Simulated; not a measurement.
Task: Ra2+, configuration [Rn] (the NIST ground configuration). Calculated with a radial shooting solver on a logarithmic mesh with Libxc functionals: Dirac Kohn-Sham, PBE, spin-unpolarised, spherical densities, point nucleus. Some entries of the table are withheld. Estimate them.

orbital,occ.,eigenvalue (hartree),<r> (bohr)
1s1/2,2,-3823.239,0.01455
2s1/2,2,-702.2337,0.06041
2p1/2,2,-676.0029,0.04921
2p3/2,4,-562.9369,0.05890
3s1/2,2,-174.4902,0.1571
3p1/2,2,-162.6221,0.1480
3p3/2,4,-136.8833,0.1655
3d3/2,4,-117.8520,0.1431
3d5/2,6,-112.5177,0.1484
4s1/2,2,-43.14221,0.3436
4p1/2,2,(1),0.3429
4p3/2,4,(2),0.3786
4d3/2,4,-22.87171,0.3779
4d5/2,6,-21.65532,0.3888
4f5/2,6,(3),(4)
4f7/2,8,(5),(6)
5s1/2,2,(7),0.7322
5p1/2,2,-7.36893,(8)
5p3/2,4,-5.93213,(9)
5d3/2,4,-3.10345,0.9789
5d5/2,6,-2.89949,1.010
6s1/2,2,-1.72669,1.672
6p1/2,2,(10),1.897
6p3/2,4,(11),2.132

Result: 
(1) 4p1/2 eigenvalue (hartree): -37.87768
(2) 4p3/2 eigenvalue (hartree): -31.32545
(3) 4f5/2 eigenvalue (hartree): -10.59092
(4) 4f5/2 <r> (bohr): 0.3850
(5) 4f7/2 eigenvalue (hartree): -10.28850
(6) 4f7/2 <r> (bohr): 0.3907
(7) 5s1/2 eigenvalue (hartree): -9.32359
(8) 5p1/2 <r> (bohr): 0.7681
(9) 5p3/2 <r> (bohr): 0.8493
(10) 6p1/2 eigenvalue (hartree): -1.20776
(11) 6p3/2 eigenvalue (hartree): -0.99560

The run behind this took 5.2 s (wall time) on one thread (processor not recorded).
